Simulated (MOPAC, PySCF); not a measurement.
C13H8O with the pieces (SMILES) O=C1c2ccccc2-c2ccccc21, neutral singlet in the gas phase. 

Z-matrix (Å, degrees):
```
C
C 1 1.3887
H 2 1.0924 1 121.28
C 2 1.4008 3 120.32 1 180.00
H 4 1.0928 2 119.30 3 0.00
C 4 1.3961 5 119.37 2 -180.00
H 6 1.0923 4 119.65 5 0.00
C 6 1.3991 7 120.03 4 180.00
C 8 1.3851 6 118.17 7 180.00
H 8 1.0926 9 120.05 1 -180.00
C 1 1.4789 2 131.52 3 0.00
C 11 1.3887 1 131.52 2 0.00
H 12 1.0924 11 121.28 1 0.00
C 12 1.4008 13 120.32 11 -179.99
H 14 1.0928 12 119.30 13 0.00
C 14 1.3961 15 119.37 12 -180.00
H 16 1.0923 14 119.65 15 0.00
C 16 1.3991 17 120.03 14 -180.00
C 18 1.3851 16 118.17 17 180.00
H 18 1.0926 19 120.05 11 180.00
C 9 1.4967 8 129.11 10 0.00
O 21 1.2074 9 127.58 8 0.00
```
Charge 0, spin multiplicity 1.

All levels are single points at this geometry (PBE0-D3(BJ)/def2-SVP); Pople sets use spherical d functions. Orbital energies aren't observables, and empty levels follow the basis.

PBE-D3(BJ)/def2-SVP in PySCF gives HOMO (eV) = -5.64.

Q: Estimate the HOMO (eV) from each of these levels: CAM-B3LYP-D3(BJ)/def2-SVP in PySCF; PBE0-D3(BJ)/def2-SVP in PySCF; B3LYP/6-31G* in PySCF; PBE/6-31G* in PySCF; HF/6-31G* in PySCF; AM1 in MOPAC; PM6 in MOPAC; PM7 in MOPAC.

A: 
```
level                               HOMO (eV)
----------------------------------  ---------
CAM-B3LYP-D3(BJ)/def2-SVP in PySCF      -7.79
PBE0-D3(BJ)/def2-SVP in PySCF           -6.74
B3LYP/6-31G* in PySCF                   -6.22
PBE/6-31G* in PySCF                     -5.42
HF/6-31G* in PySCF                      -8.20
AM1 in MOPAC                            -9.17
PM6 in MOPAC                            -9.34
PM7 in MOPAC                            -9.37
```
